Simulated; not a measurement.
System: NO (charge 0, doublet). 
Geometry from a B3LYP-D3(BJ)/def2-TZVP optimisation:
SMILES: [N][O]
```xyz
2

N      0.0000     0.0000    -0.6106
O      0.0000     0.0000     0.5343
```
Charge 0, spin multiplicity 2.

Basis-set convergence of Hartree-Fock and MP2 correlation energies (hartree) with the program. Cores are frozen in the correlated levels unless marked. Open shells are spin-unrestricted. No spin-orbit coupling. Non-relativistic.

 The program attaches cautions to coupled-cluster runs of this state: large orbital response.

```tsv
basis	functions	E(HF)	E(corr, MP2)
def2-SVPD	43	-129.14759	-0.32737
def2-TZVPPD	77	-129.30398	-0.39531
def2-QZVPPD	129	-129.30924	-0.42421
```

Extrapolating the two largest sets (X = 3 and 4) as X^-3: E(corr) = (64·(-0.42421) - 27·(-0.39531))/37 = -0.4453 Eh, an estimate of the basis-set limit. The largest set recovers 95.3 % of it, the smallest 73.5 %.
